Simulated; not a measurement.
Reactions of BrCl3Ti, SMILES `[Cl][Ti]([Cl])([Cl])[Br]`.

Isolated molecules relaxed with PBE0-D4/def2-TZVP; ΔE leaves out vibrations. CCSD(T)/CBS is the MP2 limit (def2-TZVPP, def2-QZVPP) plus CCSD(T) − MP2 in def2-TZVPP, frozen cores. This one scheme is used for every species. For Br, Se, Ti outer-core shells are correlated without core-valence functions, which leaves a few kJ/mol of doubt a bond. Scalar relativity is left out up to krypton. Each species was taken in one conformer, which may not be the lowest.

Question: Order these by ΔE at CCSD(T)/CBS, lowest first. (Best estimate.)
A. `[Cl][Ti]([Cl])([Cl])[Br]` + `C[Se]B(F)F` → `C[Se][Ti]([Cl])([Cl])[Cl]` + `FB(F)Br`
B. `[Cl][Ti]([Cl])([Cl])[Br]` + H–F → `[F][Ti]([Cl])([Cl])[Cl]` + HBr
C. `[Cl][Ti]([Cl])([Cl])[Br]` + NH₃ → `[NH2][Ti]([Cl])([Cl])[Cl]` + HBr

Answer: B (-0.3 kcal/mol), A (+7.2 kcal/mol), C (+17.6 kcal/mol).

Largest T1 diagnostic: 0.025, for `[NH2][Ti]([Cl])([Cl])[Cl]`.

Wall-clock times of runs on species here: PBE0-D4/def2-TZVP vibrational analysis (9 runs), 1.2 s to 3.2 min each. They ran on 2 to 4 threads of various AMD EPYC, Arm Neoverse and Intel Xeon processors (where recorded), plus one NVIDIA H100 GPU for one of the runs. Some shared hosts and GPUs; development build.
